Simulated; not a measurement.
System: CH4Si, charge 0, singlet.
wB97X-D3(BJ)/def2-SVP geometry:
```
C
H 1 1.0991
H 1 1.1022 2 112.56
Si 1 1.7902 2 117.76 3 -179.92
H 4 1.5110 1 100.96 2 167.37
H 4 1.5627 5 107.61 1 66.93
```

Hartree-Fock and CCSD(T) correlation energies in hartree. UHF or UKS for unpaired electrons; spin-orbit terms are left out. Cores are frozen in correlated methods. No relativity. The T1 diagnostic of CH4Si (saddle point or complex, singlet) reaches 0.037 in the sets run. The restricted determinant of CH4Si (saddle point or complex, singlet) is unstable towards broken spin symmetry in at least one set run.

```json
[
 {"basis": "cc-pV(T+d)Z", "X": "3", "E(HF)": "-329.01785", "E(corr, CCSD(T))": "-0.35087"},
 {"basis": "cc-pV(Q+d)Z", "X": "4", "E(HF)": "-329.02371", "E(corr, CCSD(T))": "-0.36681"},
 {"basis": "cc-pV(5+d)Z", "X": "5", "E(HF)": "-329.02493", "E(corr, CCSD(T))": "withheld"}
]
```

Question: Fit E(corr) = E∞ + A/X³ to X = 3 and 4, predict X = 5, and compare with the run.

Answer: A = (-0.35087 - (-0.36681))/(1/27 - 1/64) = 0.7444; E∞ = -0.36681 - A/64 = -0.37844; at X = 5, E∞ + A/125 = -0.37249. The run gave -0.37188, 0.61 mEh above the prediction. The same form on X = 4 and 5 gives E∞ = -0.37720, 1.24 mEh above the first estimate.
